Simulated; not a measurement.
Species: Sr XXXVI. Configuration: 1s1.5 2s1 2p0.5 (fractional occupations, a model configuration).

Calculated with a radial shooting solver on a logarithmic mesh with Libxc functionals: scalar-relativistic Kohn-Sham, PBEsol, spin-polarised, spherical densities, finite nucleus; open shells are filled with parallel spins first (spin-orbit coupling, left out, can overturn this in heavy ions); Fermi nuclear charge, rms radius 4.224 fm.

Energy parts (eV):
| part | energy |
|---|---|
| total | -36729.930 |
| kinetic | 38106.127 |
| electron-nucleus | -75672.005 |
| Hartree | 1438.282 |
| exchange-correlation | -602.333 |

Orbitals (lengths in bohr, moments of r in powers of bohr; <r^-3> diverges for s and p1/2):
| orbital | occ. | eigenvalue (eV) | <r> | <r^-3> |
|---|---|---|---|---|
| 1s up | 1 | -19123.92 | 0.03875 | - |
| 1s down | 0.5 | -19033.21 | 0.03880 | - |
| 2s up | 1 | -4593.364 | 0.1581 | - |
| 2p up | 0.5 | -4466.058 | 0.1347 | 2270 |

The highest occupied level is 2p up at -4466.1 eV. The density falls to 0.001 e/bohr^3 at r = 0.51 bohr. Spin moment in Bohr magnetons: 2. The electron density at the nucleus is 4.543e+04 e/bohr^3 (large components only).

Run time: the calculation behind this took 0.08 s on one thread (processor not recorded).
